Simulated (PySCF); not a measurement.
The multiplicity was assumed; other spin states weren't computed.

Delta-SCF ions had no search for a lower state. Excitations are Tamm–Dancoff values on a coarser integration grid. The basis has no diffuse functions, so Rydberg states are missing or too high.

Ga2N2 cluster started as a rhombus (charge 0, multiplicity 1)

Method: PySCF with ωB97X-D3(BJ)/def2-SVP // B3LYP-D3(BJ)/def2-SVP.

The HOMO comes out as -7.41 eV, the dipole moment is 0.000 e·Å and the LUMO comes out as 0.40 eV. The HOMO–LUMO gap is 7.82 eV. The S1 excitation (TDA) comes out as 1.96 eV and the S1 oscillator strength is 0.000. The brightest of the four lowest singlets (TDA) is 4.19 eV and the T1 excitation (TDA) comes out as 1.33 eV. The S1–T1 gap (TDA) is 0.63 eV, the vertical ionisation energy (Delta-SCF) comes out as 7.05 eV and the total energy is -3958.5382 Ha. The cost is roughly 2.2 core-minutes.

```xyz
4

Ga     2.0760    -0.0070     0.0107
N      0.0021     0.6203     0.0003
Ga    -2.0759     0.0070    -0.0107
N     -0.0021    -0.6203    -0.0004
```
Charge 0, spin multiplicity 1.
